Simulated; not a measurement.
The numbers below are computed, except where a source is named.
Rg, configuration [Rn] 5f14 6d9.75 7s1 7p0.25 (fractional occupations, a model configuration). Level of theory: Dirac Kohn-Sham, PBE, spin-unpolarised, spherical densities, point nucleus; open shells are shared between the two j in proportion to 2j + 1 (a radial shooting solver on a logarithmic mesh with Libxc functionals).

Spin-orbit splittings of the eigenvalues, e(l+1/2) - e(l-1/2), with zeta = 2 splitting/(2l+1) and mean radii in bohr:

| shell | occ. | splitting (eV) | zeta (eV) | <r> j=l-1/2 | <r> j=l+1/2 |
|---|---|---|---|---|---|
| 2p | 6 | 10360 | 6904 | 0.03180 | 0.04509 |
| 3p | 6 | 2500 | 1667 | 0.1002 | 0.1239 |
| 3d | 10 | 429.2 | 171.7 | 0.1056 | 0.1121 |
| 4p | 6 | 709.3 | 472.8 | 0.2282 | 0.2716 |
| 4d | 10 | 114.9 | 45.95 | 0.2631 | 0.2746 |
| 4f | 14 | 33.64 | 9.613 | 0.2540 | 0.2594 |
| 5p | 6 | 201.1 | 134.1 | 0.4696 | 0.5553 |
| 5d | 10 | 28.42 | 11.37 | 0.5890 | 0.6148 |
| 5f | 14 | 5.816 | 1.662 | 0.7235 | 0.7414 |
| 6p | 6 | 40.24 | 26.82 | 1.022 | 1.266 |
| 6d | 9.75 | 2.765 | 1.106 | 1.748 | 1.921 |
| 7p | 0.25 | 1.903 | 1.269 | 3.484 | 5.555 |

Run time: the run behind this needed 0.37 s of wall time on one thread (processor not recorded).
